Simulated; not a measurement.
C2H4N2OSi, SMILES C1[Si@H](O)N=CN=1.

The structure is a stationary point at r2SCAN-D4/def2-SVP. The structure was generated by enumeration; whether it is a known compound was not checked. Other conformers were not sampled.

Two levels are set side by side: PBE/def2-SVPD and CAM-B3LYP/def2-SVPD. Energy differences of separate SCF runs at the same geometry; the states with an electron removed or added have multiplicity 2 and 2. Differences are taken from unrounded values.

```
quantity                           CAM-B3LYP
---------------------------------  ---------
vertical ionisation energy (eV)         9.88
vertical electron affinity (eV)         0.70
vertical singlet–triplet gap (eV)       2.86
```

Q: What does PBE give, and how far is it from CAM-B3LYP? (Estimate from the structure and the level; the computed values follow.)

A: 
```tsv
quantity	PBE	PBE minus CAM-B3LYP
vertical ionisation energy (eV)	9.23	-0.64
vertical electron affinity (eV)	0.83	0.12
vertical singlet–triplet gap (eV)	2.37	-0.49
```
